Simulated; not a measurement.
Results at the PBE0-D4/def2-TZVP geometry: HOMO–LUMO gap (ωB97M-V/def2-TZVPP) 11.47 eV; size of the dipole moment (PBE/def2-TZVPP) 1.24 D; HOMO–LUMO gap (PBE0/def2-TZVPP) 7.91 eV.

Each molecule was computed in one conformer, which needn't be the lowest.

(1) Which molecule gave them?
A. `C=C(O)C#N`
B. `N[CH](F)[SnH3]`
C. `C1OCS1`
D. `[CH3][SnH]([NH2])[F]`

## Answers

(1) B. The others give `C=C(O)C#N`: 10.65, 2.17, 6.30; `[CH3][SnH]([NH2])[F]`: 11.36, 3.79, 7.41; `C1OCS1`: 10.52, 0.13, 6.22.

Wall-clock times of runs on species here: PBE0-D4/def2-TZVP vibrational analysis (3 runs), 35 s to 1.8 min each. They ran on 2 to 4 threads of Arm Neoverse V1 or Intel Xeon Platinum 8581C. Shared hosts; development build.
